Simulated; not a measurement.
Computed with B3LYP-D3(BJ)/def2-SVPD // PBE0-D3(BJ)/def2-SVP run with an electronic-structure code. All species are isolated molecules in the gas phase. B3LYP has the VWN-RPA correlation part, as in Gaussian.

Reference species: B12 (quasi-planar) (neutral, multiplicity 1).

- dipole moment: 1.94 D
- HOMO: -7.11 eV
- LUMO: -3.55 eV
- vertical electron affinity (Delta-SCF): 1.94 eV

Changed species: B36 (hexagon with a central hole).

Problem. Give the shifts of the dipole moment, HOMO, LUMO and vertical electron affinity (Delta-SCF).

Solution. the dipole moment rises by 0.26 D, to 2.20 D; the HOMO rises by 1.23 eV, to -5.88 eV; the LUMO falls by 0.40 eV, to -3.95 eV; the vertical electron affinity (Delta-SCF) rises by 0.90 eV, to 2.84 eV.
